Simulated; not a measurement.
The gradient vanishes at this geometry of H3Mn, reached from a start meant as trigonal planar MnH3. Two of the hydrogens have bonded to each other on the way, giving a dihydrogen complex, HMn(H2).

```xyz
4

Mn    -0.2340    -0.3384    -0.0077
H      1.0559     0.7658     0.0367
H      0.3438     1.2587     0.0095
H     -1.1657    -1.6861    -0.0385
```
Charge 0, spin multiplicity 1.

Problem. A frequency calculation with PBE0/def2-TZVP, unrestricted follows. What does it show?

Solution. Minimum. Vibrational wavenumbers (cm⁻¹): 339, 484, 993, 1578, 1692, 2747. At this level the state lies 46.0 kcal/mol above the minimum found at multiplicity 5 (<S²> = 6.21). With <S²> = 1.97, this M_S = 0 solution mixes singlet and higher spin states and is not a pure singlet.
